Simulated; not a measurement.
## Nudged elastic band run: FH$_{5}$OSeSi

Input file:

```yaml
crystal:
  periodic: [false, false, false]
  atoms:
    - { symbol: Si, position_ang: [-0.605469, 0.743207, 0.03708] }
    - { symbol: F, position_ang: [1.041836, 0.81287, 0.07535] }
    - { symbol: H, position_ang: [-0.972869, 0.375002, -1.365096] }
    - { symbol: H, position_ang: [-1.073699, -0.209649, 1.07587] }
    - { symbol: O, position_ang: [-1.233752, 2.227354, 0.476021] }
    - { symbol: H, position_ang: [1.768983, -1.380177, -0.479316] }
    - { symbol: Se, position_ang: [1.07414, -2.69176, -0.568758] }
    - { symbol: H, position_ang: [-1.11826, 2.953792, -0.163657] }
    - { symbol: H, position_ang: [1.119191, -2.830638, 0.912505] }
basis:
  gaussian: { orbitals: def2-SVP }
hamiltonian:
  xc: blyp
  dispersion: d4
neb:
  order_check: false
  images: 9
  f_tol: 0.05
  max_iterations: 60
  spring: 0.5
  final_atoms:
    - { symbol: Si, position_ang: [-1.1094951, -0.06718992, -0.06489504] }
    - { symbol: F, position_ang: [1.8854962, 1.0949026, -0.64042989] }
    - { symbol: H, position_ang: [-1.49282745, 0.10533455, -1.5036715] }
    - { symbol: H, position_ang: [-2.25711916, -0.5391677, 0.76091946] }
    - { symbol: O, position_ang: [-0.47720562, 1.27641126, 0.68429261] }
    - { symbol: H, position_ang: [1.75302739, 0.14043823, -0.56198215] }
    - { symbol: Se, position_ang: [0.5295665, -1.76585416, -0.22909853] }
    - { symbol: H, position_ang: [0.40288383, 1.53059298, 0.31241824] }
    - { symbol: H, position_ang: [0.7657744, -1.77546684, 1.24244579] }
  initial_path:
    images:
      - { positions_ang: [[-0.605469, 0.743207, 0.03708], [1.041836, 0.81287, 0.07535], [-0.972869, 0.375002, -1.365096], [-1.073699, -0.209649, 1.07587], [-1.233752, 2.227354, 0.476021], [1.768983, -1.380177, -0.479316], [1.07414, -2.69176, -0.568758], [-1.11826, 2.953792, -0.163657], [1.119191, -2.830638, 0.912505]] }
      - { positions_ang: [[-0.64400946, 0.6331477, -0.021795], [1.04362317, 0.78434743, -0.11397569], [-0.98674984, 0.36390991, -1.42813471], [-1.24216279, -0.25969886, 0.94323492], [-1.11380208, 2.05540641, 0.54622699], [1.71962348, -1.18805638, -0.52377265], [0.99590023, -2.56160472, -0.4383041], [-0.88413094, 2.76932039, 0.0251073], [1.11180923, -2.59677088, 1.01141194]] }
      - { positions_ang: [[-0.68254991, 0.5230884, -0.08067], [1.04541034, 0.75582486, -0.30330138], [-1.00063068, 0.35281783, -1.49117342], [-1.41062658, -0.30974872, 0.81059984], [-0.99385215, 1.88345882, 0.61643297], [1.67026396, -0.99593576, -0.56822929], [0.91766046, -2.43144945, -0.3078502], [-0.65000189, 2.58484877, 0.21387159], [1.10442746, -2.36290376, 1.11031889]] }
      - { positions_ang: [[-0.72109037, 0.4130291, -0.139545], [1.04719751, 0.72730229, -0.49262708], [-1.01451152, 0.34172574, -1.55421213], [-1.57909038, -0.35979857, 0.67796476], [-0.87390223, 1.71151124, 0.68663896], [1.62090444, -0.80381514, -0.61268594], [0.83942069, -2.30129417, -0.1773963], [-0.41587283, 2.40037716, 0.40263589], [1.0970457, -2.12903664, 1.20922583]] }
      - { positions_ang: [[-0.75963083, 0.30296981, -0.19842], [1.04898468, 0.69877972, -0.68195277], [-1.02839236, 0.33063365, -1.61725084], [-1.74755417, -0.40984843, 0.54532968], [-0.75395231, 1.53956365, 0.75684495], [1.57154492, -0.61169452, -0.65714259], [0.76118092, -2.1711389, -0.0469424], [-0.18174378, 2.21590555, 0.59140018], [1.08966393, -1.89516952, 1.30813278]] }
      - { positions_ang: [[-0.79817128, 0.19291051, -0.257295], [1.05077185, 0.67025715, -0.87127846], [-1.0422732, 0.31954157, -1.68028954], [-1.91601796, -0.45989829, 0.41269459], [-0.63400239, 1.36761606, 0.82705093], [1.5221854, -0.4195739, -0.70159923], [0.68294115, -2.04098362, 0.0835115], [0.05238528, 2.03143393, 0.78016448], [1.08228216, -1.6613024, 1.40703972]] }
      - { positions_ang: [[-0.86043604, 0.14089042, -0.218815], [1.21771672, 0.75518624, -0.82510875], [-1.13238405, 0.27670016, -1.64496593], [-1.9842382, -0.47575217, 0.48233957], [-0.60264303, 1.3493751, 0.79849927], [1.5683538, -0.30757148, -0.67367582], [0.65226622, -1.98595773, 0.0209895], [0.12248499, 1.93126574, 0.68661523], [1.01898061, -1.68413529, 1.37412093]] }
      - { positions_ang: [[-0.92270081, 0.08887034, -0.18033501], [1.38466159, 0.84011533, -0.77893903], [-1.2224949, 0.23385876, -1.60964232], [-2.05245844, -0.49160605, 0.55198454], [-0.57128368, 1.33113414, 0.7699476], [1.6145222, -0.19556905, -0.6457524], [0.62159129, -1.93093183, -0.04153251], [0.1925847, 1.83109755, 0.59306599], [0.95567906, -1.70696818, 1.34120215]] }
      - { positions_ang: [[-0.98496557, 0.03685025, -0.14185502], [1.55160646, 0.92504442, -0.73276932], [-1.31260575, 0.19101736, -1.57431871], [-2.12067868, -0.50745994, 0.62162952], [-0.53992432, 1.31289318, 0.74139594], [1.66069059, -0.08356662, -0.61782899], [0.59091636, -1.87590594, -0.10405452], [0.26268441, 1.73092936, 0.49951674], [0.8923775, -1.72980107, 1.30828336]] }
      - { positions_ang: [[-1.04723033, -0.01516984, -0.10337503], [1.71855133, 1.00997351, -0.6865996], [-1.4027166, 0.14817595, -1.53899511], [-2.18889892, -0.52331382, 0.69127449], [-0.50856497, 1.29465222, 0.71284427], [1.70685899, 0.0284358, -0.58990557], [0.56024143, -1.82088005, -0.16657652], [0.33278412, 1.63076117, 0.40596749], [0.82907595, -1.75263396, 1.27536458]] }
      - { positions_ang: [[-1.1094951, -0.06718992, -0.06489504], [1.8854962, 1.0949026, -0.64042989], [-1.49282745, 0.10533455, -1.5036715], [-2.25711916, -0.5391677, 0.76091946], [-0.47720562, 1.27641126, 0.68429261], [1.75302739, 0.14043823, -0.56198215], [0.5295665, -1.76585416, -0.22909853], [0.40288383, 1.53059298, 0.31241824], [0.7657744, -1.77546684, 1.24244579]] }
```

Run as:

```bash
$ dft run input.yaml --threads 2 --pin off --max-ram 3072MiB --backend cpu --events-out ev --progress --plain --runs-dir out
```

Output, in part (warnings, iteration lines, the closing report on the highest movable image, with atoms numbered from 0):

```
NEB end point (image 0): max|allowed force component| = 2.367e-2 eV/Å (the criterion of neb.relax_end_points is 1.000e-2)
NEB end point (image 10): max|allowed force component| = 1.087e-2 eV/Å (the criterion of neb.relax_end_points is 1.000e-2)
NEB iter   1: max|band force component| = 5.516e0 eV/Å  barrier→ = 2.3003 eV  barrier← = 1.8118 eV  Δτ_max = 0.2000 Å  (307 SCF iters)
NEB iter   2: max|band force component| = 1.990e0 eV/Å  barrier→ = 1.5983 eV  barrier← = 1.1098 eV  Δτ_max = 0.1991 Å  (305 SCF iters)
NEB iter   3: max|band force component| = 1.666e0 eV/Å  barrier→ = 1.5010 eV  barrier← = 1.0125 eV  Δτ_max = 0.1993 Å  (279 SCF iters)
NEB iter   4: max|band force component| = 8.356e-1 eV/Å  barrier→ = 1.5322 eV  barrier← = 1.0437 eV  Δτ_max = 0.1995 Å  (282 SCF iters)
NEB iter   5: max|band force component| = 8.624e-1 eV/Å  barrier→ = 1.5651 eV  barrier← = 1.0766 eV  Δτ_max = 0.1006 Å  (284 SCF iters)
NEB iter   6: max|band force component| = 7.197e-1 eV/Å  barrier→ = 1.5287 eV  barrier← = 1.0402 eV  Δτ_max = 0.1007 Å  (258 SCF iters)
NEB iter   7: max|band force component| = 8.900e-1 eV/Å  barrier→ = 1.4550 eV  barrier← = 0.9665 eV  Δτ_max = 0.0503 Å  (261 SCF iters)
NEB iter   8: max|band force component| = 9.393e-1 eV/Å  barrier→ = 1.4386 eV  barrier← = 0.9501 eV  Δτ_max = 0.0251 Å  (260 SCF iters)
NEB iter   9: max|band force component| = 8.282e-1 eV/Å  barrier→ = 1.4425 eV  barrier← = 0.9539 eV  Δτ_max = 0.0502 Å  (265 SCF iters)
NEB iter  10: max|band force component| = 4.906e-1 eV/Å  barrier→ = 1.4545 eV  barrier← = 0.9659 eV  CI = image 6  Δτ_max = 0.0997 Å  (261 SCF iters)
NEB iter  11: max|band force component| = 4.849e-1 eV/Å  barrier→ = 1.5268 eV  barrier← = 1.0383 eV  CI = image 6  Δτ_max = 0.1007 Å  (258 SCF iters)
NEB iter  12: max|band force component| = 3.650e-1 eV/Å  barrier→ = 1.5094 eV  barrier← = 1.0209 eV  CI = image 6  Δτ_max = 0.1002 Å  (259 SCF iters)
NEB iter  13: max|band force component| = 3.666e-1 eV/Å  barrier→ = 1.5057 eV  barrier← = 1.0172 eV  CI = image 6  Δτ_max = 0.0998 Å  (257 SCF iters)
NEB iter  14: max|band force component| = 3.490e-1 eV/Å  barrier→ = 1.4952 eV  barrier← = 1.0067 eV  CI = image 6  Δτ_max = 0.0998 Å  (260 SCF iters)
NEB iter  15: max|band force component| = 2.795e-1 eV/Å  barrier→ = 1.4879 eV  barrier← = 0.9994 eV  CI = image 6  Δτ_max = 0.0991 Å  (258 SCF iters)
NEB iter  16: max|band force component| = 1.899e-1 eV/Å  barrier→ = 1.4884 eV  barrier← = 0.9999 eV  CI = image 6  Δτ_max = 0.0903 Å  (260 SCF iters)
NEB iter  17: max|band force component| = 1.557e-1 eV/Å  barrier→ = 1.4890 eV  barrier← = 1.0005 eV  CI = image 6  Δτ_max = 0.0992 Å  (267 SCF iters)
NEB iter  18: max|band force component| = 8.607e-2 eV/Å  barrier→ = 1.4879 eV  barrier← = 0.9994 eV  CI = image 6  Δτ_max = 0.0423 Å  (270 SCF iters)
NEB iter  19: max|band force component| = 6.940e-2 eV/Å  barrier→ = 1.4870 eV  barrier← = 0.9985 eV  CI = image 6  Δτ_max = 0.0998 Å  (265 SCF iters)
NEB iter  20: max|band force component| = 1.086e0 eV/Å  barrier→ = 1.4868 eV  barrier← = 0.9983 eV  CI = image 6  Δτ_max = 0.0500 Å  (267 SCF iters)
NEB iter  21: max|band force component| = 2.503e-1 eV/Å  barrier→ = 1.4867 eV  barrier← = 0.9982 eV  CI = image 6  Δτ_max = 0.0636 Å  (261 SCF iters)
NEB iter  22: max|band force component| = 1.234e-1 eV/Å  barrier→ = 1.4867 eV  barrier← = 0.9981 eV  CI = image 6  Δτ_max = 0.0432 Å  (244 SCF iters)
NEB iter  23: max|band force component| = 1.767e-1 eV/Å  barrier→ = 1.4866 eV  barrier← = 0.9981 eV  CI = image 6  Δτ_max = 0.0216 Å  (244 SCF iters)
NEB iter  24: max|band force component| = 7.272e-2 eV/Å  barrier→ = 1.4866 eV  barrier← = 0.9981 eV  CI = image 6  Δτ_max = 0.0138 Å  (243 SCF iters)
NEB iter  25: max|band force component| = 3.613e-2 eV/Å  barrier→ = 1.4866 eV  barrier← = 0.9981 eV  CI = image 6  Δτ_max = 0.0000 Å  (507 SCF iters)
Total energy: -78059.60483812 eV, -2868.6375671002 hartree
Atom 0 at    -0.734805     0.198501    -0.195207 Å, force    -0.002497     0.002905     0.002606 eV/Å
Atom 1 at     1.107081     0.683650    -0.714444 Å, force     0.000570    -0.000761     0.001471 eV/Å
Atom 2 at    -1.157251     0.293439    -1.624578 Å, force    -0.000287     0.000374    -0.000270 eV/Å
Atom 3 at    -1.783583    -0.552878     0.566853 Å, force     0.001279    -0.000285     0.000813 eV/Å
Atom 4 at    -0.690375     1.557548     0.794034 Å, force     0.000818    -0.003671    -0.005312 eV/Å
Atom 5 at     1.453501    -0.492343    -0.531258 Å, force    -0.000933    -0.001406     0.001096 eV/Å
Atom 6 at     0.779426    -2.008491    -0.160572 Å, force     0.000988    -0.000162    -0.002026 eV/Å
Atom 7 at     0.033850     2.170582     0.559653 Å, force    -0.000178     0.002532     0.001456 eV/Å
Atom 8 at     0.992258    -1.850008     1.305518 Å, force     0.000241     0.000475     0.000166 eV/Å
Dipole moment:     0.222764    -0.031012     0.014089 e Å
```

It converged. Another band between the same ends (9 images) ends at a top of the same energy, where a vibrational analysis finds 1 clearly imaginary mode. The orbitals stay closed-shell, which can raise the energy where a bond breaks towards radicals; this wasn't checked here.

Final band (atoms are numbered from 1 in the order of the input):

```json
{"image": "0", "path coordinate (Å)": "0.00", "energy (eV)": "0.00", "Si1–F2 (Å)": "1.65", "H6–Se7 (Å)": "1.49", "Si1–Se7 (Å)": "3.87"}
{"image": "1", "path coordinate (Å)": "0.75", "energy (eV)": "0.01", "Si1–F2 (Å)": "1.65", "H6–Se7 (Å)": "1.49", "Si1–Se7 (Å)": "4.06"}
{"image": "2", "path coordinate (Å)": "1.51", "energy (eV)": "0.02", "Si1–F2 (Å)": "1.65", "H6–Se7 (Å)": "1.49", "Si1–Se7 (Å)": "4.22"}
{"image": "3", "path coordinate (Å)": "2.26", "energy (eV)": "0.04", "Si1–F2 (Å)": "1.65", "H6–Se7 (Å)": "1.49", "Si1–Se7 (Å)": "4.11"}
{"image": "4", "path coordinate (Å)": "3.01", "energy (eV)": "0.20", "Si1–F2 (Å)": "1.66", "H6–Se7 (Å)": "1.49", "Si1–Se7 (Å)": "3.70"}
{"image": "5", "path coordinate (Å)": "3.76", "energy (eV)": "0.77", "Si1–F2 (Å)": "1.71", "H6–Se7 (Å)": "1.51", "Si1–Se7 (Å)": "3.18"}
{"image": "6", "path coordinate (Å)": "4.51", "energy (eV)": "1.49", "Si1–F2 (Å)": "1.97", "H6–Se7 (Å)": "1.70", "Si1–Se7 (Å)": "2.68"}
{"image": "7", "path coordinate (Å)": "4.99", "energy (eV)": "1.09", "Si1–F2 (Å)": "2.36", "H6–Se7 (Å)": "1.96", "Si1–Se7 (Å)": "2.51"}
{"image": "8", "path coordinate (Å)": "5.47", "energy (eV)": "0.70", "Si1–F2 (Å)": "2.75", "H6–Se7 (Å)": "2.12", "Si1–Se7 (Å)": "2.41"}
{"image": "9", "path coordinate (Å)": "5.95", "energy (eV)": "0.53", "Si1–F2 (Å)": "3.04", "H6–Se7 (Å)": "2.24", "Si1–Se7 (Å)": "2.37"}
{"image": "10", "path coordinate (Å)": "6.43", "energy (eV)": "0.49", "Si1–F2 (Å)": "3.26", "H6–Se7 (Å)": "2.29", "Si1–Se7 (Å)": "2.37"}
```

Run time: 7.8 min on 2 threads of Intel(R) Xeon(R) Platinum 8259CL CPU @ 2.50GHz (Skylake/Cascade Lake), on a shared host, peak memory 0.18 GiB.
